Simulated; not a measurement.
Reactions of C₃H₁₁BSi, SMILES `CBCC[SiH3]`.

Computed with an electronic-structure code on PBE0-D4/def2-TZVP structures; ΔE is electronic, products minus reactants. CCSD(T)/CBS is the MP2 limit (def2-TZVPP, def2-QZVPP) plus CCSD(T) − MP2 in def2-TZVPP, frozen cores. This one scheme is used for every species. Functionals use def2-TZVPP. Triplets are unrestricted, without spin–orbit coupling. For Ga outer-core shells are correlated without core-valence functions, which leaves a few kJ/mol of doubt a bond. Scalar relativity is left out up to krypton. Each species was taken in one conformer, which may not be the lowest.

| reaction | CCSD(T)/CBS(def2) (kcal/mol) |
| --- | --- |
| `CBCC[SiH3]` + `NBO` → `OBN[SiH3]` + `CBCC` | -13.0 |
| `CBCC[SiH3]` + `BB` → `BBC[SiH3]` + `CBC` | ? |
| `CBCC[SiH3]` + `F[SiH](F)F` → `CB[Si](F)(F)F` + `CC[SiH3]` | ? |
| `CBCC[SiH3]` + `O[Si]1(Cl)CO1` → `[SiH3]O[Si]1(Cl)CO1` + `CBCC` | -26.6 |
| `CBCC[SiH3]` + `OBO` → `COBO` + `BCC[SiH3]` | 25.5 |
| `CBCC[SiH3]` + `NBN` → `CBNBN` + `CC[SiH3]` | ? |
| `CBCC[SiH3]` + H₂ → `CBC` + `C[SiH3]` | -18.5 |
| `CBCC[SiH3]` + `[NH2][GaH2]` → `CB[NH][GaH2]` + `CC[SiH3]` | -29.9 |
| `CBCC[SiH3]` → `BCC[SiH3]` + `[CH2]` (triplet) | 116.5 |
| `CBCC[SiH3]` + H₂O → `CBCCO` + SiH₄ | 18.4 |

(1) Fill in the missing values. (An estimate is asked.)

Largest T1 diagnostic: 0.014, for `[NH2][GaH2]`.

Results:

(1) The program gave: `CBCC[SiH3]` + `BB` → `BBC[SiH3]` + `CBC`: -17.8 kcal/mol; `CBCC[SiH3]` + `F[SiH](F)F` → `CB[Si](F)(F)F` + `CC[SiH3]`: +5.7 kcal/mol; `CBCC[SiH3]` + `NBN` → `CBNBN` + `CC[SiH3]`: -30.0 kcal/mol.

Wall-clock times of runs on species here (2 to 16 atoms): PBE0-D4/def2-TZVPP single point (25 runs), 0.05 to 4.9 s each; PBE0-D4/def2-TZVP relaxation (25 runs), 0.15 s to 1.9 min each; MP2/def2-QZVPP single point (17 runs), 3.2 to 35 s each; PBE0-D4/def2-TZVP vibrational analysis (22 runs), 0.15 s to 3.5 min each. They ran on 2 to 4 threads of various AMD EPYC, Arm Neoverse and Intel Xeon processors (where recorded). Some hosts were shared, so the times are rough. The program was a development build.
